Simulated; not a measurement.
Reactions of CH₃GaOS (`O=[C](S)[GaH2]`).

Program: an electronic-structure code. Geometries: PBE0-D4/def2-TZVP. ΔE: electronic, gas phase. CCSD(T)/CBS is the MP2 limit (def2-TZVPP, def2-QZVPP) plus CCSD(T) − MP2 in def2-TZVPP, frozen cores. This one scheme is used for every species, atoms too. DFT in def2-TZVPP. B3LYP here is the variant with VWN-RPA as its local correlation; programs differ in this. No spin–orbit coupling; open shells (•) take unrestricted orbitals. Spin–orbit coupling would lower the free atoms: a little for C, O, S; clearly for Ga. For Ga, Se outer-core shells are correlated without core-valence functions, so the limit isn't a true one: a few kJ/mol of doubt a bond, and 10 to 20 or more in all where bonds break to atoms. Scalar relativity is left out up to krypton. One conformer a species, not always the lowest.

```tsv
reaction	CCSD(T)/CBS(def2) (kJ/mol)
`O=[C](S)[GaH2]` → `[OH][Ga]1[CH2][S]1`	-138
`O=[C](S)[GaH2]` + H₂ → `O=[CH][GaH2]` + H₂S	-1
`O=[C](S)[GaH2]` + H₂O → `O=[C](O)[GaH2]` + H₂S	-30
`O=[C](S)[GaH2]` → C• + Ga• + 3 H• + O• + S•	2209
`O=[C](S)[GaH2]` → `[OH][GaH][CH]=S`	-82
`O=[C](S)[GaH2]` → `C1[O][GaH][S]1`	?
`O=[C](S)[GaH2]` + CH₃OH → `O=C(S)CO` + `[GaH3]`	?
`O=[C](S)[GaH2]` + H₂Se → `O=C(S)[SeH]` + `[GaH3]`	18
```

Question: Fill in the missing values. (An estimate is asked.)

Answer: Computed: `O=[C](S)[GaH2]` → `C1[O][GaH][S]1`: -169.1 kJ/mol; `O=[C](S)[GaH2]` + CH₃OH → `O=C(S)CO` + `[GaH3]`: -5.6 kJ/mol.

Largest T1 diagnostic: 0.017, for `O=[CH][GaH2]`.

Wall times of runs on species here (2 to 9 atoms): PBE0-D4/def2-TZVPP single point (14 runs), 0.05 to 5.5 s each; PBE0-D4/def2-TZVP vibrational analysis (14 runs), 0.15 s to 2.7 min each. They ran on 2 to 4 threads of various AMD EPYC, Arm Neoverse and Intel Xeon processors (where recorded). Some hosts were shared, so the times are rough. The program was a development build.
